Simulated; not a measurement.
A set of 12 reactions (hydrogenolysis), with CCSD(T)/CBS values in kJ/mol:

```json
{"reaction": "`C[S][Ge]([F])([F])[F]` + H₂ → `C[S][GeH]([F])[F]` + H–F", "ΔE": "42.5"}
{"reaction": "`C#[C][GeH]([F])[F]` + H₂ → `C#[C][GeH2][F]` + H–F", "ΔE": "45.3"}
{"reaction": "`CNB[SiH2]C` + H₂ → `B[SiH2]C` + CH₃NH₂", "ΔE": "146.0"}
{"reaction": "`C=CBB(C)S` + H₂ → `BC=C` + `CBS`", "ΔE": "-30.6"}
{"reaction": "`N[SiH2]OCF` + H₂ → `FCO[SiH3]` + NH₃", "ΔE": "47.2"}
{"reaction": "`[OH][Ge]([OH])([F])[SiH3]` + H₂ → `[OH][GeH]([F])[SiH3]` + H₂O", "ΔE": "33.8"}
{"reaction": "`N[SiH2]C(O)O` + H₂ → `OC(O)[SiH3]` + NH₃", "ΔE": "37.0"}
{"reaction": "`N[Si](O)([SiH3])Cl` + H₂ → `O[SiH]([SiH3])Cl` + NH₃", "ΔE": "47.0"}
{"reaction": "`C=C[SiH2][SiH2]C` + H₂ → `C=C[SiH2][SiH3]` + CH₄", "ΔE": "-29.5"}
{"reaction": "`C/N=C(/S)Cl` + H₂ → `C/N=C/S` + HCl", "ΔE": "-61.3"}
{"reaction": "`CC(C)C(C)(C)S` + H₂ → `CCC(C)(C)S` + CH₄", "ΔE": "-69.1"}
{"reaction": "`FCC(F)C(F)F` + H₂ → `FCC(F)CF` + H–F", "ΔE": "-73.4"}
```

Computed with an electronic-structure code on PBE0-D4/def2-TZVP structures; ΔE is electronic, products minus reactants. CCSD(T)/CBS is the MP2 limit (def2-TZVPP, def2-QZVPP) plus CCSD(T) − MP2 in def2-TZVPP, frozen cores. This one scheme is used for every species. Double bonds are as drawn, so ΔE can hold a change between cis and trans. DFT in def2-TZVPP. B3LYP here is the variant with VWN-RPA as its local correlation; programs differ in this. For Ge outer-core shells are correlated without core-valence functions, which leaves a few kJ/mol of doubt a bond. Scalar relativity is left out up to krypton. Each species was taken in one conformer, which may not be the lowest.

(1) Give the mean, mean absolute and largest difference (level minus CCSD(T)/CBS, kJ/mol) for: PBE-D4, r2SCAN-D4, PBE0-D4, B3LYP-D4, ωB97X-V, ωB97M-V, r2SCAN, B3LYP, MP2/def2-TZVPP, CCSD/def2-TZVPP, MP2/def2-QZVPP, HF/CBS(def2), MP2/CBS(def2), CCSD/CBS(def2). (An estimate is asked.)

The largest T1 diagnostic in the set is 0.013, for `C=CBB(C)S` (customary mark 0.02).

CCSD(T)/CBS is a level of theory with its own doubt, and the functionals carry their triple-zeta basis error, so these figures describe this set and don't rank the functionals.

Results:

(1) The calculation gave: 
| level | mean | mean absolute | largest |
| --- | --- | --- | --- |
| PBE-D4 | 4.3 | 5.6 | 17.1 |
| r2SCAN-D4 | 6.8 | 7.5 | 18.0 |
| PBE0-D4 | -0.1 | 3.4 | 7.4 |
| B3LYP-D4 | 2.0 | 3.8 | 10.4 |
| ωB97X-V | 1.3 | 4.2 | 14.8 |
| ωB97M-V | 2.2 | 3.3 | 12.6 |
| r2SCAN | 5.3 | 6.7 | 17.6 |
| B3LYP | -6.2 | 8.7 | -22.1 |
| MP2/def2-TZVPP | 5.1 | 5.1 | 8.4 |
| CCSD/def2-TZVPP | -4.5 | 5.5 | -12.4 |
| MP2/def2-QZVPP | 5.1 | 5.6 | 9.9 |
| HF/CBS(def2) | -16.9 | 19.5 | -38.4 |
| MP2/CBS(def2) | 5.0 | 5.8 | 11.6 |
| CCSD/CBS(def2) | -4.6 | 4.6 | -9.2 |

Wall-clock times of runs on species here (2 to 21 atoms): CCSD(T)/def2-QZVPP single point (6 runs), 0.15 to 10 s each on 2 threads; PBE0-D4/def2-TZVPP single point (32 runs), 0.05 to 6 s each on 2 to 4 threads, plus one NVIDIA H100 GPU for 2 of the runs; B3LYP-D4/def2-TZVPP single point (32 runs), 0.1 to 8.5 s each on 2 to 4 threads, plus one NVIDIA H100 GPU for 2 of the runs; wB97M-V/def2-TZVPP single point (32 runs), 0.15 to 20 s each on 2 to 4 threads, plus one NVIDIA H100 GPU for 2 of the runs; PBE0-D4/def2-TZVP relaxation (32 runs), 0.15 to 64 s each on 2 to 4 threads, plus one NVIDIA H100 GPU for 2 of the runs; PBE0-D4/def2-TZVP vibrational analysis (29 runs), 0.15 s to 3.8 min each on 2 to 4 threads. They ran on various AMD EPYC, Arm Neoverse and Intel Xeon processors (where recorded). Some hosts and some GPUs were shared with other jobs. The program was a development build.
